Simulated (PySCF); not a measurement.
Level of theory: PBE-D3(BJ)/def2-TZVP // PBE0-D3(BJ)/def2-TZVP (PySCF). Isolated molecules, 0 K electronic values unless said otherwise. 

Reference species (SMILES): `CC(C)=[SiH2]` (neutral, multiplicity 1).

```json
{
 "HOMO": "-4.96 eV"
}
```

Changed species: `[SiH2]1[C@H](C)C1`.

Predict the effect on the HOMO.

the HOMO drops by 0.64 eV, to -5.60 eV.
